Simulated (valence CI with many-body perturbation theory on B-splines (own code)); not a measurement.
**Energy levels of Bh CI**

Method: relativistic CI+MBPT: five valence electrons over a frozen Dirac-Fock core [He], radial functions for each j: 9 s, 9 p, 8 d, 6 f, 3 g, 1 h, with the one-electron correlation potential Σ1 (screened to all orders), the two-electron term Σ2, the three-electron term Σ3, Breit, model QED; selected single and double excitations, second order for the rest (own B-spline code, finite nucleus).

No measured spectrum was set against this ion. As an estimate, large intervals hold to a few tenths of a per cent, small ones and those within an open d or f shell to about a per cent. Among the levels kept, up to 1500 cm⁻¹ of a level comes from second order outside the variational space, and about a tenth of that is noise between levels of different J, which matters for small intervals.

Levels 1 to 45 of 79, with energies above the lowest level, (2s^2 2p1/2^2 2p3/2) J=3/2. "Leading %" is the weight of the configuration and term that name the level; weights of strongly mixed levels are sums over their largest components and can fall short. In the jj column 3d3/2^4 stands for four electrons in 3d with j = 3/2. Lifetimes count E1, E2, E3, M1 and M2 decay at the calculated energies, and are blank where another channel may lead or the interval is too uncertain; long ones can be off by a factor of two.

```
No.  Configuration  Term    J  E (× 10³ cm⁻¹)  Leading %      g  Lifetime                      Leading jj
  1        2s2.2p3   2P°  3/2            0.00         50  1.259                2s^2 2p1/2^2 2p3/2 (100 %)
  2        2s2.2p3   4S°  3/2           69585         56  1.398    195 fs      2s^2 2p1/2 2p3/2^2 (100 %)
  3        2s2.2p3   2D°  5/2           69701        100  1.113    990 fs      2s^2 2p1/2 2p3/2^2 (100 %)
  4        2s2.2p3   2P°  1/2           70548        100  0.541    365 fs      2s^2 2p1/2 2p3/2^2 (100 %)
  5         2s.2p4    4P  5/2           74585         68  1.385   5.95 fs      2s 2p1/2^2 2p3/2^2 (100 %)
  6         2s.2p4    2S  1/2           76097         66  1.893   1.82 fs      2s 2p1/2^2 2p3/2^2 (100 %)
  7         2s.2p4    2P  3/2           76120         55  1.131    934 as      2s 2p1/2^2 2p3/2^2 (100 %)
  8        2s2.2p3   2P°  3/2          140560         50  1.252   68.9 fs             2s^2 2p3/2^3 (99 %)
  9     2s2.2p2.3s    4P  1/2          142460         45  1.955    592 as         2s^2 2p1/2^2 3s (100 %)
 10     2s2.2p2.3p   2P°  1/2          143980         48  0.614   39.0 fs      2s^2 2p1/2^2 3p1/2 (100 %)
 11         2s.2p4    4P  3/2          144750         87  1.560   1.87 fs        2s 2p1/2 2p3/2^3 (100 %)
 12         2s.2p4    2D  5/2          145060         68  1.235   1.90 fs        2s 2p1/2 2p3/2^3 (100 %)
 13         2s.2p4    2D  3/2          146170         58  0.939    794 as        2s 2p1/2 2p3/2^3 (100 %)
 14         2s.2p4    2P  1/2          146190         66  1.294    786 as        2s 2p1/2 2p3/2^3 (100 %)
 15            2p5   2P°  3/2          151710         99  1.256    634 as          2p1/2^2 2p3/2^3 (99 %)
 16     2s2.2p2.3p   2P°  3/2          164620         36  1.300   10.0 fs      2s^2 2p1/2^2 3p3/2 (100 %)
 17     2s2.2p2.3d    2D  3/2          165720         44  0.765    816 as      2s^2 2p1/2^2 3d3/2 (100 %)
 18     2s2.2p2.3d    2D  5/2          170090         38  1.169    147 as      2s^2 2p1/2^2 3d5/2 (100 %)
 19     2s2.2p2.3s    4P  3/2          212450         88  1.617   1.02 fs     2s^2 2p1/2 2p3/2 3s (100 %)
 20     2s2.2p2.3s    2D  5/2          212540         66  1.253    902 as     2s^2 2p1/2 2p3/2 3s (100 %)
 21     2s2.2p2.3s    2P  1/2          212580         66  1.261    454 as     2s^2 2p1/2 2p3/2 3s (100 %)
 22     2s2.2p2.3s    2D  3/2          212660         64  0.893    468 as     2s^2 2p1/2 2p3/2 3s (100 %)
 23     2s2.2p2.4s    4P  1/2          213830         45  1.975    820 as         2s^2 2p1/2^2 4s (100 %)
 24     2s2.2p2.3p   4P°  1/2          213900         50  1.703   50.2 fs  2s^2 2p1/2 2p3/2 3p1/2 (100 %)
 25     2s2.2p2.3p   4D°  3/2          213920         52  1.077   46.9 fs  2s^2 2p1/2 2p3/2 3p1/2 (100 %)
 26     2s2.2p2.3p   2F°  5/2          213970         51  0.987   43.6 fs  2s^2 2p1/2 2p3/2 3p1/2 (100 %)
 27     2s2.2p2.4p   2P°  1/2          214420         48  0.638   1.42 fs      2s^2 2p1/2^2 4p1/2 (100 %)
 28     2s2.2p2.3p   2P°  3/2          214810         43  1.255   23.9 fs   2s^2 2p1/2 2p3/2 3p1/2 (99 %)
 29         2s.2p4    4P  1/2          216470         43  1.863    922 as              2s 2p3/2^4 (100 %)
 30      2s.2p3.3s   4P°  5/2          216940         50  1.526   1.17 fs     2s 2p1/2^2 2p3/2 3s (100 %)
 31      2s.2p3.3s   2P°  3/2          217380         35  1.356    496 as      2s 2p1/2^2 2p3/2 3s (99 %)
 32      2s.2p3.3s   2P°  1/2          218300         44  0.806    375 as     2s 2p1/2^2 2p3/2 3s (100 %)
 33      2s.2p3.3s   2P°  3/2          218490         41  1.336    666 as     2s 2p1/2^2 2p3/2 3s (100 %)
 34      2s.2p3.3p    2D  5/2          218540         27  1.260    340 as  2s 2p1/2^2 2p3/2 3p1/2 (100 %)
 35      2s.2p3.3p    4P  3/2          218590         30  1.582    850 as  2s 2p1/2^2 2p3/2 3p1/2 (100 %)
 36      2s.2p3.3p    2P  1/2          219800         37  1.249    278 as  2s 2p1/2^2 2p3/2 3p1/2 (100 %)
 37      2s.2p3.3p    2D  3/2          219800         37  0.932    390 as  2s 2p1/2^2 2p3/2 3p1/2 (100 %)
 38            2p5   2P°  1/2          221930        100  0.541    471 as           2p1/2 2p3/2^4 (100 %)
 39     2s2.2p2.4p   2P°  3/2          222940         37  1.315   5.10 fs      2s^2 2p1/2^2 4p3/2 (100 %)
 40     2s2.2p2.4d    2D  3/2          223360         44  0.780   1.11 fs      2s^2 2p1/2^2 4d3/2 (100 %)
 41     2s2.2p2.4d    2D  5/2          225230         38  1.183    343 as      2s^2 2p1/2^2 4d5/2 (100 %)
 42     2s2.2p2.4f   2F°  5/2          225390         43  0.839    648 as      2s^2 2p1/2^2 4f5/2 (100 %)
 43     2s2.2p2.4f   2F°  7/2          226230         38  1.126    673 as      2s^2 2p1/2^2 4f7/2 (100 %)
 44     2s2.2p2.3p   4D°  5/2          234470         50  1.382   9.68 fs  2s^2 2p1/2 2p3/2 3p3/2 (100 %)
 45     2s2.2p2.3p   2P°  1/2          234500         38  1.534   9.51 fs  2s^2 2p1/2 2p3/2 3p3/2 (100 %)
```

The ionisation energy to 2s2.2p2 3P_0 of the next ion comes out as 36800 eV (NIST: 36800 ± 500 eV (theoretical)). All 79 levels together are meant to be complete up to 243910 × 10³ cm⁻¹.

The run behind this took 4.7 min of wall time on one thread of Intel Xeon Platinum 8259CL (Skylake/Cascade Lake). The host was shared with other jobs.
